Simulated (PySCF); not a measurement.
## How methods differ on the ionisation energy of Rn

Rn [Rn] (1S) → Rn⁺ [Xe] 4f14 5d10 6s2 6p5 (2P), as a difference of total energies. All numbers are calculated (PySCF 2.14, a scalar-relativistic core potential, in def2-QZVPPD with the def2 core potential (60 electrons) (8s7p5d4f1g, 91 functions)). Correlated levels: valence: 5s2 5p6 5d10 frozen. The calculations carry no spin-orbit coupling.

```
           method  ionisation energy (eV)  difference from reference (eV)
              UHF                  10.744                          -0.004
    MP2 (valence)                  11.615                          +0.867
SCS-MP2 (valence)                  11.570                          +0.822
   CCSD (valence)                  11.567                          +0.819
CCSD(T) (valence)                  11.616                          +0.868
```

Reference: 10.748 eV (measured; NIST Atomic Spectra Database, ionization energies).

The reference lies between the lowest fine-structure levels, while these numbers refer to the centres of the terms.

Errors of the correlated levels include the incompleteness of this basis and the frozen core.
